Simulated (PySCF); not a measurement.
C₃H₆F₂Si, SMILES F[SiH2]C1(F)CC1. Atoms are numbered in the order given.

```xyz
12

F      0.8770     1.9206     0.0000
Si    -0.5804     1.1813     0.0000
C     -0.2008    -0.6526     0.0000
F     -1.3614    -1.4111     0.0000
C      0.9610    -1.2396    -0.7536
C      0.9610    -1.2396     0.7536
H     -1.3169     1.5847     1.2253
H     -1.3169     1.5847    -1.2253
H      1.6368    -0.5630    -1.2848
H      0.7594    -2.1884    -1.2581
H      1.6368    -0.5630     1.2848
H      0.7594    -2.1884     1.2581
```

Geometry: B3LYP-D3(BJ)/def2-SVP. This is a generated structure with no PubChem entry under its InChIKey; it may be hypothetical. One conformer was computed; it need not be the lowest.

Calculation: ωB97X/def2-TZVP in PySCF.

ESP charges are fitted to the potential on shells at 1.4 to 2.0 van der Waals radii. Atomic charges (e):

```
atom  Mulliken  ESP fit  meta-Löwdin
----  --------  -------  -----------
F1       -0.34    -0.24        -0.52
Si2       0.53     0.40          ___
C3        0.12     0.12          ___
F4       -0.23    -0.20          ___
C5       -0.27    -0.35        -0.24
C6       -0.27    -0.35        -0.24
H7       -0.04    -0.05        -0.11
H8       -0.04    -0.05        -0.11
H9        0.14     0.17         0.13
H10       0.14     0.19         0.13
H11       0.14     0.17         0.13
H12       0.14     0.19         0.13
```

Question: Some entries are withheld; supply them. (The exact figures need the calculation; the answer reports its results.)

Answer: 
- Si2, meta-Löwdin: 0.98
- C3, meta-Löwdin: 0.04
- F4, meta-Löwdin: -0.32

Question: Give the Mayer and Wiberg (Löwdin basis) orders of the bonds. (Estimate from the structure and the level; the computed values follow.)

Answer: 
```tsv
bond	Mayer	Wiberg
F1–Si2	1.05	1.66
Si2–C3	0.96	1.04
C3–F4	0.99	1.59
C3–C5	0.92	1.22
C3–C6	0.92	1.22
C5–C6	0.96	1.28
Si2–H7	0.95	0.94
Si2–H8	0.95	0.94
C5–H9	0.95	0.87
C5–H10	0.96	0.86
C6–H11	0.95	0.87
C6–H12	0.96	0.86
```
